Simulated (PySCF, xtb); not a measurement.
Al(Me)(OH)(PH2) (CH6AlOP), SMILES [PH2][Al]([OH])[CH3].

GFN2-xTB in xtb at its own geometry gives an orbital gap of 3.45 eV and a dipole moment of 1.93 D.

The structure is a stationary point at B3LYP-D3(BJ)/def2-SVP. The structure was generated by enumeration; whether it is a known compound was not checked. The values are those of a single conformer.

### Question
What does PBE/def2-TZVP run with PySCF give? (Estimate from the structure and the level; the computed values follow.)

### Answer
gap 4.76 eV (levels -5.94 and -1.18 eV), dipole 0.61 D.
